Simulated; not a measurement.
The phosphorus ion P+, configuration [Ne] 3p2 4s2 (not the ground configuration). Calculated with a radial shooting solver on a logarithmic mesh with Libxc functionals: scalar-relativistic Kohn-Sham, RPBE, spin-unpolarised, spherical densities, finite nucleus; Fermi nuclear charge, rms radius 3.1889 fm.

Normalised radial functions P(r) = r R(r), r in bohr:

r             1s
0.005653  0.5962
0.007361  0.7555
0.009585  0.9499
0.01248   1.1825
0.01625   1.4529
0.02116   1.7552
0.02756   2.0741
0.03588   2.3822
0.04672   2.6369
0.06036   2.7807
0.07859   2.7654
0.1023    2.5420
0.1333    2.1116
0.1735    1.5401
0.2259    0.9514
0.2942    0.4750
0.3831    0.1803
0.4988    0.0482
0.6495    0.0082
0.8458    0.0008
1.101     0.0000
1.434     0.0000
1.867     0.0000
2.431     0.0000
3.166     0.0000
4.123     0.0000
5.368     0.0000
6.99      0.0000
9.102     0.0000
11.85     0.0000

1s: eigenvalue -2111.8 eV, 0 radial nodes, <r> = 0.104 bohr, 90 % of the charge inside 0.185 bohr.

The run behind this took 0.05 s (wall time) on one thread (processor not recorded).
